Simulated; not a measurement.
Species: Tm3+. Configuration: [Xe] 4f12 (the NIST ground configuration). All-electron calculation, scalar-relativistic Kohn-Sham, RPBE, spin-polarised, spherical densities, point nucleus; open shells are filled with parallel spins first (spin-orbit coupling, left out, can overturn this in heavy ions). Program: a radial shooting solver on a logarithmic mesh with Libxc functionals.

X-ray form factor f0, the Fourier transform of the density (f0(0) = 66):

| sin(theta)/lambda (1/angstrom) | f0 (electrons) |
|---|---|
| 0.05 | 65.404 |
| 0.1 | 63.702 |
| 0.15 | 61.127 |
| 0.2 | 57.989 |
| 0.25 | 54.590 |
| 0.3 | 51.175 |
| 0.4 | 44.866 |
| 0.5 | 39.544 |
| 0.6 | 35.106 |
| 0.8 | 28.114 |
| 1 | 23.043 |
| 1.25 | 18.874 |
| 1.5 | 16.286 |
| 2 | 12.796 |

Timing: the run behind this took 0.44 s of wall time on one thread of Arm Neoverse N1. The host was shared with other jobs.
